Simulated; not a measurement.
Problem. No I, 102 electrons, occupied as [Hg] 5f14 6p4 7s2 6f2 (not the ground configuration). All-electron calculation, Dirac Kohn-Sham, XLYP, spin-unpolarised, spherical densities, point nucleus; open shells fill j = l - 1/2 first. Program: a radial shooting solver on a logarithmic mesh with Libxc functionals. Some entries of the table are withheld. Estimate them.

orbital  occ.  eigenvalue (hartree)  <1/r> (bohr^-1)
1s1/2       2             -5513.749            151.4
2s1/2       2             -1073.001            39.23
2p1/2       2             -1037.159            39.00
2p3/2       4             -798.2126            25.71
3s1/2       2             -279.6815            14.02
3p1/2       2             -263.5600            13.88
3p3/2       4             -207.0174            10.34
3d3/2       4                   (1)            10.24
3d5/2       6                   (2)            9.622
4s1/2       2             -75.66743            5.999
4p1/2       2             -68.22385            5.870
4p3/2       4             -52.73866            4.662
4d3/2       4             -41.36473            4.491
4d5/2       6             -38.65692            4.271
4f5/2       6             -23.66574            4.038
4f7/2       8             -22.90473            3.955
5s1/2       2             -17.94504            2.729
5p1/2       2                   (3)            2.610
5p3/2       4                   (4)            2.142
5d3/2       4              -6.34854            1.922
5d5/2       6              -5.75300            1.832
6s1/2       2              -2.97112            1.133
6p1/2       2                   (5)            1.009
6p3/2       2                   (6)           0.8129
5f5/2       6                   (7)            1.323
5f7/2       8                   (8)            1.281
7s1/2       2              -0.48998           0.4263
6d3/2       0                   (9)             (10)
6d5/2       0                  (11)             (12)
7p1/2       0              -0.30191           0.3545
7p3/2       0              -0.22246           0.2988
6f5/2       2              -0.01542           0.1196
6f7/2       0              -0.01522           0.1185

Solution. 
(1) 3d3/2 eigenvalue (hartree): -182.9096
(2) 3d5/2 eigenvalue (hartree): -172.2502
(3) 5p1/2 eigenvalue (hartree): -14.85228
(4) 5p3/2 eigenvalue (hartree): -10.77425
(5) 6p1/2 eigenvalue (hartree): -2.03814
(6) 6p3/2 eigenvalue (hartree): -1.39236
(7) 5f5/2 eigenvalue (hartree): -0.88268
(8) 5f7/2 eigenvalue (hartree): -0.79436
(9) 6d3/2 eigenvalue (hartree): -0.44022
(10) 6d3/2 <1/r> (bohr^-1): 0.5527
(11) 6d5/2 eigenvalue (hartree): -0.39877
(12) 6d5/2 <1/r> (bohr^-1): 0.5211

The run behind this took 0.25 s on one thread (processor not recorded).
